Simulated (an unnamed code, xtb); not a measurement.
## Ranking isomers of C5H7BFN

3 gas-phase structures of C5H7BFN, from a drawn sample of its isomers (lower ones may exist). Each was relaxed with GFN2-xTB; where two conformers were screened, the lower at r2SCAN-D4/def2-SVP is listed:

A. `CBn1cccc1F`, a singlet
B. `CC#CCC#[N+][BH2-]F`, a singlet
C. `F[BH2-][n+]1ccccc1`, a singlet

Problem. Estimate their order in r2SCAN-D4/def2-SVP energy at these geometries, lowest first.

Solution. Calculated order at r2SCAN-D4/def2-SVP: C (0.0), A (26.5), B (73.2) kcal/mol.

Energies above the lowest of each column, in kcal/mol; the last columns are at B3LYP-D3(BJ)/def2-SVP geometries:

```tsv
structure	GFN2-xTB	HF/STO-3G	r2SCAN-D4/def2-SVP	B3LYP-D3(BJ)/def2-SVP	CCSD(T)/def2-SVP + ΔMP2/def2-TZVPP
C	0.0	4.4	0.0	0.0	0.0
A	20.4	0.0	26.5	29.3	29.1
B	60.8	68.8	73.2	68.0	59.8
```

CCSD(T)/def2-SVP + ΔMP2/def2-TZVPP puts C lowest; HF/STO-3G picks A. Flexible structures stand in one conformer each, not always the lowest. ΔMP2 is the change of the MP2 energy from the smaller to the larger basis.

Programs: unnamed code, xtb 6.7.1.

Wall-clock times with 15 atoms in the input: unnamed code (15 runs), 0.49 s to 6.6 min each. They ran on 2 threads of AMD EPYC 7R43 (Zen 3). Each time covers all that its run computed. The hosts were shared with other jobs. The unnamed code was a development build.
